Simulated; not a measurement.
Relaxation of ZrCp(SMe)3 (C₈H₁₄S₃Zr) (charge 0, singlet) with RKS PBE-D4/def2-SVP.

Positions (Å) and forces (eV/Å) at steps 13, 14, 15, 16, 18 of 18:

```xyz
26
step=13 energy=-42274.9335 eV
Zr    0.055   -0.110   -0.616   -0.015   -0.030   -0.142
C    -0.417    1.070    1.573    0.022   -0.001   -0.005
C     0.956    0.680    1.594   -0.008    0.000   -0.002
C     1.006   -0.748    1.628   -0.023   -0.024   -0.017
C    -0.333   -1.239    1.621    0.011    0.032   -0.023
C    -1.211   -0.114    1.579    0.007   -0.003    0.023
H    -0.792    2.101    1.541    0.000   -0.008    0.002
H     1.822    1.353    1.595   -0.010   -0.008    0.007
H     1.922   -1.354    1.642   -0.006   -0.006    0.005
H    -0.641   -2.291    1.640   -0.001   -0.003    0.001
H    -2.307   -0.161    1.553   -0.001    0.012    0.006
S     2.100    0.539   -1.800    0.073    0.387    0.198
C     2.587    2.221   -1.152    0.148   -0.176   -0.188
H     2.809    2.870   -2.035   -0.034   -0.215    0.256
H     3.507    2.130   -0.521   -0.309    0.038   -0.190
H     1.765    2.691   -0.575    0.078   -0.023   -0.022
S    -1.507    1.432   -1.694   -0.360    0.053    0.199
C    -3.125    1.612   -0.788    0.331   -0.127   -0.064
H    -3.636    0.628   -0.713    0.062    0.150   -0.001
H    -3.756    2.305   -1.378    0.025   -0.032    0.041
H    -2.968    2.037    0.228   -0.023   -0.062   -0.167
S    -0.410   -2.244   -1.735    0.193   -0.206    0.252
C     0.506   -3.637   -0.911   -0.093    0.201   -0.185
H     1.430   -3.843   -1.493   -0.116    0.017    0.080
H    -0.142   -4.535   -0.921    0.040    0.043   -0.015
H     0.780   -3.396    0.135    0.010   -0.007   -0.050
26
step=14 energy=-42274.9567 eV
Zr    0.027   -0.101   -0.627    0.022   -0.031   -0.041
C    -0.403    1.079    1.562   -0.032   -0.009    0.062
C     0.959    0.664    1.576    0.153    0.090   -0.021
C     0.989   -0.765    1.597    0.051    0.077    0.041
C    -0.355   -1.229    1.603   -0.052   -0.127    0.094
C    -1.214   -0.092    1.581   -0.136   -0.011   -0.103
H    -0.768    2.113    1.535    0.019    0.029    0.012
H     1.829    1.331    1.600    0.039   -0.023   -0.062
H     1.892   -1.389    1.601    0.021    0.003    0.014
H    -0.676   -2.276    1.648   -0.027   -0.009   -0.065
H    -2.310   -0.118    1.560   -0.029   -0.004    0.025
S     2.055    0.597   -1.804   -0.015   -0.052    0.013
C     2.602    2.223   -1.159    0.037    0.224    0.092
H     2.998    2.811   -2.010    0.004   -0.036   -0.006
H     3.415    2.100   -0.416   -0.001   -0.063   -0.019
H     1.782    2.810   -0.697   -0.026   -0.097   -0.057
S    -1.564    1.414   -1.703    0.039    0.002    0.002
C    -3.128    1.592   -0.775   -0.268    0.082    0.079
H    -3.656    0.624   -0.662    0.064   -0.019   -0.022
H    -3.791    2.275   -1.344    0.063   -0.033    0.000
H    -2.970    2.036    0.230    0.068   -0.020   -0.038
S    -0.404   -2.262   -1.693   -0.011    0.055   -0.030
C     0.525   -3.632   -0.914    0.096   -0.174    0.087
H     1.447   -3.834   -1.496   -0.034    0.047   -0.029
H    -0.102   -4.546   -0.928   -0.007    0.043   -0.012
H     0.821   -3.424    0.133   -0.038    0.055   -0.016
26
step=15 energy=-42274.9665 eV
Zr    0.025   -0.105   -0.637    0.003    0.008    0.004
C    -0.390    1.085    1.558   -0.007    0.022   -0.015
C     0.973    0.660    1.558   -0.099   -0.014    0.007
C     0.982   -0.768    1.594   -0.031   -0.093   -0.010
C    -0.369   -1.226    1.601    0.069    0.045   -0.012
C    -1.219   -0.078    1.572    0.063    0.017    0.022
H    -0.739    2.125    1.537   -0.002   -0.003   -0.012
H     1.856    1.312    1.544   -0.024   -0.016    0.032
H     1.881   -1.399    1.614   -0.003   -0.009   -0.040
H    -0.704   -2.271    1.610    0.015    0.031    0.034
H    -2.316   -0.093    1.576    0.030    0.012   -0.026
S     2.063    0.589   -1.799    0.006    0.000    0.004
C     2.592    2.223   -1.142   -0.006   -0.010    0.036
H     3.030    2.799   -1.980   -0.004    0.005   -0.019
H     3.371    2.091   -0.365   -0.006   -0.010    0.006
H     1.742    2.797   -0.727    0.002    0.010   -0.017
S    -1.564    1.425   -1.693   -0.009   -0.007   -0.009
C    -3.139    1.585   -0.765    0.000   -0.004    0.024
H    -3.640    0.605   -0.653    0.006    0.003   -0.004
H    -3.803    2.258   -1.340   -0.003    0.003   -0.003
H    -2.968    2.030    0.236   -0.005    0.001   -0.010
S    -0.393   -2.263   -1.712   -0.010    0.006    0.007
C     0.537   -3.627   -0.909    0.022    0.003    0.010
H     1.432   -3.851   -1.521    0.002   -0.002    0.010
H    -0.106   -4.528   -0.875   -0.004    0.008    0.004
H     0.864   -3.374    0.118   -0.006   -0.006   -0.025
26
step=16 energy=-42274.9693 eV
Zr    0.021   -0.101   -0.642    0.019   -0.012    0.003
C    -0.376    1.088    1.556    0.012   -0.009    0.005
C     0.981    0.649    1.555    0.006   -0.005   -0.006
C     0.982   -0.781    1.581   -0.016    0.014    0.002
C    -0.373   -1.223    1.594   -0.007    0.000    0.003
C    -1.212   -0.069    1.570   -0.001   -0.007   -0.006
H    -0.718    2.130    1.533    0.007   -0.001    0.002
H     1.868    1.294    1.556   -0.002   -0.007   -0.010
H     1.874   -1.420    1.578    0.000    0.008    0.010
H    -0.716   -2.265    1.614   -0.003    0.004   -0.007
H    -2.309   -0.073    1.565   -0.001   -0.003    0.005
S     2.061    0.590   -1.800    0.000    0.002    0.001
C     2.586    2.222   -1.134   -0.007    0.005    0.004
H     3.063    2.784   -1.960    0.008   -0.004    0.006
H     3.330    2.085   -0.324    0.001    0.007   -0.003
H     1.728    2.813   -0.760    0.002   -0.005   -0.006
S    -1.578    1.418   -1.699   -0.015    0.009    0.003
C    -3.148    1.582   -0.762   -0.003    0.005   -0.010
H    -3.645    0.601   -0.641   -0.001   -0.002    0.001
H    -3.816    2.248   -1.340   -0.004   -0.003    0.004
H    -2.975    2.037    0.234    0.006    0.001    0.000
S    -0.391   -2.262   -1.711   -0.004   -0.001   -0.003
C     0.546   -3.620   -0.904    0.001    0.006    0.009
H     1.432   -3.857   -1.523    0.003    0.000   -0.007
H    -0.102   -4.516   -0.850    0.002    0.001    0.004
H     0.886   -3.354    0.115   -0.003   -0.006   -0.004
26
step=18 energy=-42274.9702 eV
Zr    0.020   -0.103   -0.645   -0.004   -0.005   -0.007
C    -0.364    1.089    1.552    0.006   -0.001    0.001
C     0.988    0.636    1.550   -0.003   -0.003   -0.002
C     0.973   -0.793    1.576   -0.005    0.000    0.002
C    -0.386   -1.222    1.590   -0.004    0.005   -0.002
C    -1.212   -0.058    1.565    0.005   -0.002    0.003
H    -0.694    2.135    1.529    0.000    0.000    0.000
H     1.883    1.270    1.547    0.001    0.001    0.001
H     1.860   -1.441    1.577    0.000    0.002    0.002
H    -0.740   -2.259    1.608    0.000   -0.001   -0.001
H    -2.309   -0.052    1.563    0.001   -0.001    0.000
S     2.061    0.597   -1.799   -0.001    0.006    0.004
C     2.581    2.230   -1.131    0.010    0.010   -0.003
H     3.119    2.766   -1.938   -0.012   -0.012    0.025
H     3.274    2.094   -0.276   -0.019    0.012   -0.022
H     1.713    2.843   -0.820    0.022   -0.012   -0.004
S    -1.588    1.412   -1.698    0.002   -0.003    0.004
C    -3.153    1.579   -0.754    0.008   -0.005   -0.003
H    -3.641    0.596   -0.612   -0.003    0.006    0.001
H    -3.832    2.230   -1.338   -0.001   -0.001    0.002
H    -2.975    2.052    0.232   -0.004    0.000   -0.001
S    -0.389   -2.266   -1.711    0.005   -0.003   -0.001
C     0.557   -3.618   -0.905   -0.006    0.005   -0.002
H     1.428   -3.868   -1.541   -0.005    0.000    0.004
H    -0.095   -4.509   -0.823    0.006    0.003    0.000
H     0.921   -3.340    0.102    0.002   -0.002   -0.003
```

In the def2 sets Zr takes a core potential; there is no spin–orbit coupling. The relaxation made no stability test and no search for a lower SCF solution.

The PBE-D4/def2-SVP relaxation behind this (26 atoms in its input) took 37 s of wall time on one NVIDIA H100 GPU, with 2 threads of AMD EPYC 7R13. Command: `dft run in.yaml --threads 2 --pin off --events-out ev --progress --plain --max-ram 22528MiB --backend cuda --devices 0, --max-vram 18GiB`. The host and GPU were shared, and the program was a development build.
